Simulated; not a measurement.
Correlation energies from several functionals, in hartree. Species: Am [Rn] 5f7 7s2; Cd15+ [Ar] 3d10 4s2 4p3; Hg77+ [He] 2s1; V12+ [Ne] 3s1. Calculated with a radial shooting solver on a logarithmic mesh with Libxc functionals: non-relativistic Kohn-Sham, r2SCAN, spin-polarised, spherical densities, point nucleus; meta-GGA in the generalised Kohn-Sham scheme. Every spin shell is full or empty, so the densities are truly spherical. Functionals are evaluated on that one density, not self-consistently.

| functional | Am | Cd15+ | Hg77+ | V12+ |
|---|---|---|---|---|
| PW92 | -10.015 | -3.5066 | -0.40184 | -1.0985 |
| Wigner | -5.0404 | -1.7372 | -0.11996 | -0.56382 |
| Chachiyo | -9.9036 | -3.4643 | -0.39922 | -1.0849 |
| PBE | -5.9737 | -1.7659 | -0.058731 | -0.43640 |
| PBEsol | -6.6659 | -2.0285 | -0.078006 | -0.52085 |
| LYP | -5.1551 | -1.7473 | -0.096759 | -0.51083 |
| AM05 | -9.4698 | -3.2548 | -0.35188 | -0.99417 |
| TPSS | -5.9714 | -1.7694 | -0.057338 | -0.43806 |
| revTPSS | -6.0195 | -1.7873 | -0.059101 | -0.44546 |
| SCAN | -6.0365 | -1.7750 | -0.063531 | -0.43711 |
| r2SCAN | -6.0478 | -1.7901 | -0.063678 | -0.44184 |
| B95 | -7.4540 | -2.2933 | -0.14201 | -0.58906 |
| Tao-Mo | -5.8567 | -1.6986 | -0.041705 | -0.39930 |

Cost: 4 timed runs behind this took 0.1 to 1.3 s of wall time each, on one thread (processor not recorded).
